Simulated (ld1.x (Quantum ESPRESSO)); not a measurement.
## Before and after: TM semilocal potential for einsteinium (Es)

| Item | Value |
| --- | --- |
| Element | Es |
| Generator | ld1.x (Quantum ESPRESSO) 7.5 |
| Type | norm-conserving Troullier–Martins (semilocal form) |
| Functional | LDA (PZ) |
| Relativity | scalar-relativistic |
| Frozen core | [Rn] |
| Valence charge | 13 |
| Reference configuration | 5f11 6d0 7s2 7p0 |
| Partial waves | 7s (bound): rc 3.50 bohr; 7p (bound, empty): rc 4.05 bohr; 5f (bound): rc 1.20 bohr; 6d (bound, empty): rc 3.40 bohr |
| Local potential | the d channel |
| Core correction | none |

All-electron outer shells of the reference configuration (LDA (PZ), scalar-relativistic, ld1.x):

| shell | level (eV) | outermost node (bohr) | outermost maximum (bohr) |
| --- | --- | --- | --- |
| 6s | -58.44 | 0.67 | 1.15 |
| 6p | -24.74 | 0.77 | 1.43 |
| 5f | -4.69 | 0.38 | 0.84 |
| 7s | -4.22 | 1.53 | 3.21 |
| 7p | -0.91 | 2.02 | 4.98 |
| 6d | -0.81 | 0.93 | 2.41 |

Change: core correction a·sin(br)/r model core inside 1.48 bohr.

Cutoffs: the cutoffs (Ry, on a coarse ladder) from which the occupation-weighted sum of valence levels, in a spherical-Bessel basis at the reference potential, stays within 10 and 1 mRy of its value at 400 Ry; they do not see the model core or the augmentation charge, which bear on the density cutoff. Errors are all-electron minus pseudo energies relative to the spin-unpolarised reference configuration.

Problem. How do hardness, ghosts and transferability respond?

Solution. The potential gets neither clearly harder nor softer (180 Ry and 200 Ry → 180 Ry and 200 Ry); of the 9 tests that both files solve, the error grows in 5 and shrinks in 3 by more than 15 % and 0.3 meV (median size 291.6 → 410.2 meV); neither file shows a bound ghost at the reference potential, the only one tested. A semilocal file is local in each channel, so a ghost entry of none says nothing of the separable form that plane-wave codes build from it. A model core, the more so a compact one, raises the density cutoff, which this test does not measure.

```csv
quantity,base,changed
"cutoff, loose",180 Ry,180 Ry
"cutoff, tight",200 Ry,200 Ry
bound ghosts,none,none
"error for 5f11 6d0 7s1 7p0, meV [ΔE 6.94 eV]",+15,-15
"error for 5f11 6d0 7s0 7p0, meV [ΔE 19.68 eV]",+154,-104
"error for 5f10 6d0 7s0 7p0, meV [ΔE 46.29 eV]",-341,-946
"error for 5f9 6d0 7s0 7p0, meV [ΔE 88.53 eV]",-2433,-3621
"error for 5f11 6d0.5 7s1.5 7p0, meV [ΔE 1.71 eV]",-1.2,-2.7
"error for 5f12 6d0 7s0 7p0, meV [ΔE 6.94 eV]",-292,-410
"error for 5f11 6d0 7s1.5 7p0, meV [ΔE 2.77 eV]",+1.6,-3.6
"error for 5f11 6d0 7s2 7p0 (spin-polarised), meV [ΔE -1.14 eV]",+1491,+685
"error for 5f11 6d0 7s1 7p0 (spin-polarised), meV [ΔE 5.55 eV]",+1541,+648
s: phases at 4.42 bohr within 0.05 rad from the reference energy up to (Ry; the scan ends near 5),0.8,0.8
p: phases at 4.42 bohr within 0.05 rad from the reference energy up to (Ry; the scan ends near 5),1.1,1.1
d: phases at 4.42 bohr within 0.05 rad from the reference energy up to (Ry; the scan ends near 5),3.5,3.5
f: phases at 4.42 bohr within 0.05 rad from the reference energy up to (Ry; the scan ends near 5),n/a,n/a
```

Changed file: These tests converged, but a pseudo level misses the all-electron one widely, so the file describes the atom poorly there or has found another state: 5f9 6d0 7s0 7p0: 5f by 3.8 eV.

Two timed runs behind this took 2.4 s of wall time each, on one thread (processor not recorded).
